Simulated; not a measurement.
Stepwise reaction of tetramethylsilane with ammonia, as a gas-phase model of exchange steps in deposition or etching. ΔE in kJ/mol.

Isolated molecules relaxed with PBE0-D4/def2-TZVP; ΔE leaves out vibrations. CCSD(T)/CBS is the MP2 limit (def2-TZVPP, def2-QZVPP) plus CCSD(T) − MP2 in def2-TZVPP, frozen cores. This one scheme is used for every species. DFT in def2-TZVPP. B3LYP here is the variant with VWN-RPA as its local correlation; programs differ in this. Each species was taken in one conformer, which may not be the lowest.

| step | reaction | PBE-D4 | B3LYP-D4 | ωB97M-V | CCSD(T)/CBS |
| --- | --- | --- | --- | --- | --- |
| 1 | `C[Si](C)(C)C` + NH₃ → `C[Si](C)(C)N` + CH₄ | -52.4 | -60.3 | -58.0 | -57.0 |
| 2 | `C[Si](C)(C)N` + NH₃ → `C[Si](C)(N)N` + CH₄ | -62.0 | -70.1 | -67.8 | -67.5 |
| 3 | `C[Si](C)(N)N` + NH₃ → `C[Si](N)(N)N` + CH₄ | -65.7 | -73.2 | -71.3 | -70.4 |

**Question.** Give the row of step 4, `C[Si](N)(N)N` + NH₃ → `N[Si](N)(N)N` + CH₄. (An estimate is asked.)

**Answer.** Computed: 
| step | reaction | PBE-D4 | B3LYP-D4 | ωB97M-V | CCSD(T)/CBS |
| --- | --- | --- | --- | --- | --- |
| 4 | `C[Si](N)(N)N` + NH₃ → `N[Si](N)(N)N` + CH₄ | -59.3 | -67.7 | -65.2 | -64.6 |

**Question.** By hand: ΔE of the 4 steps together at CCSD(T)/CBS.

**Answer.** (-57.0) + (-67.5) + (-70.4) + (-64.6) = -259.5 kJ/mol, or -64.9 kJ/mol a step.

In ΔE step 3 is the lowest and step 1 the highest. All are downhill at CCSD(T)/CBS. PBE-D4 differs from CCSD(T)/CBS by 4.6 to 5.5 kJ/mol a step. Isolated molecules leave out the surface, adducts and barriers. Largest T1 diagnostic: 0.009.

Wall times of runs on species here (4 to 17 atoms): PBE-D4/def2-TZVPP single point (7 runs), 0.3 to 7.5 s each on 2 to 8 threads, plus one NVIDIA H100 GPU for one of the runs; CCSD(T)/def2-TZVPP single point (7 runs), 0.55 s to 4.4 min each on 2 to 8 threads, plus one NVIDIA H100 GPU for one of the runs. They ran on various AMD EPYC, Arm Neoverse and Intel Xeon processors (where recorded). Some hosts and some GPUs were shared, so the times are rough. The program was a development build.
